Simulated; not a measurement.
```yaml
crystal:
  periodic: [false, false, false]
  atoms:
    - {symbol: C, position_ang: [-1.752955, 1.170577, -1.068256]}
    - {symbol: C, position_ang: [-0.893040, 0.355271, -0.873569]}
    - {symbol: C, position_ang: [0.163210, -0.585022, -0.576858]}
    - {symbol: F, position_ang: [-0.323729, -1.892664, -0.542945]}
    - {symbol: Si, position_ang: [0.968199, -0.186040, 1.113120]}
    - {symbol: H, position_ang: [-2.518694, 1.886545, -1.253318]}
    - {symbol: H, position_ang: [0.925338, -0.543840, -1.364276]}
    - {symbol: H, position_ang: [-0.075859, -0.234078, 2.163068]}
    - {symbol: H, position_ang: [2.026230, -1.192405, 1.379522]}
    - {symbol: H, position_ang: [1.564299, 1.170356, 1.026411]}
basis:
  gaussian: {orbitals: "6-31G*", point_charges: [{charge: 1.00, position_ang: [7.019, 0.366, -0.555]}]}
total_charge: 1
magnetization: {spin_polarized: true, initial_magnetization: 1}
hamiltonian: {xc: {name: TPSS}}
accuracy: high
scf: {lower_state_search: light}
```

```sh
$ dft run in.yaml --threads 4 --pin off --events-out ev --progress --plain --max-ram 10444MiB
```

Shortened log:

```
Error: YAML parse error: error: line 18 column 19: hamiltonian.xc: no functional is named "TPSS"; the names, which are not case-sensitive, are SVWN5, SPW92, PBE, PBE0, PBEsol, revPBE, revPBE0, RPBE, rPW86-PBE, HSE06, wPBEh, LC-wPBE, HISS, HF, BLYP, B3LYP, B3LYP5, BHLYP, CAM-B3LYP, r2SCAN, r2SCANh, r2SCAN0, r2SCAN50, B97, wB97, wB97X, wB97X-V, B97M-V, wB97M-V, B2PLYP, B2GP-PLYP, PBE0-DH, PBE-QIDH
16 | total_charge: 1
17 | magnetization: {spin_polarized: true, initial_magnetization: 1}
18 | hamiltonian: {xc: {name: TPSS}}
19 | accuracy: high
20 | scf: {lower_state_search: light}
```

Problem. What is wrong with this run?

Solution. The method's name isn't one that the program takes here. The program refused the input.

HSE06 is defined as in plane-wave codes.
